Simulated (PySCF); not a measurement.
Isomers of C5H8. All species are isolated molecules in the gas phase. One relaxed conformer stands for each flexible species; it need not be the lowest. Strings in code marks are SMILES.

The HOMO–LUMO gap from two functionals at the same geometries (B3LYP-D3(BJ)/def2-TZVP), both in PySCF: PBE-D3(BJ)/def2-TZVP and B3LYP-D3(BJ)/def2-TZVP. B3LYP has the VWN-RPA correlation part, as in Gaussian. 

```tsv
species	PBE-D3(BJ)/def2-TZVP (eV)	B3LYP-D3(BJ)/def2-TZVP (eV)
`CC1(C)C=C1`	5.15	6.87
`C#CC(C)C`	6.47	8.05
`C=C/C=C/C` (C–C–C–C torsion 180°)	3.95	5.45
`C(C)C1C=C1` (C–C–C–C torsion 147°)	5.06	6.81
`CCCC#C`	6.52	8.10
`C(CC=C)=C` (C–C–C–C torsion 117°, C–C–C–C torsion 117°)	5.11	6.77
```

Over these rows, drawn at random from the members with no instability flagged (it was tested for open shells, ions and some series alone), PBE minus B3LYP-D3(BJ): mean -1.63 eV, from -1.74 eV to -1.51 eV.
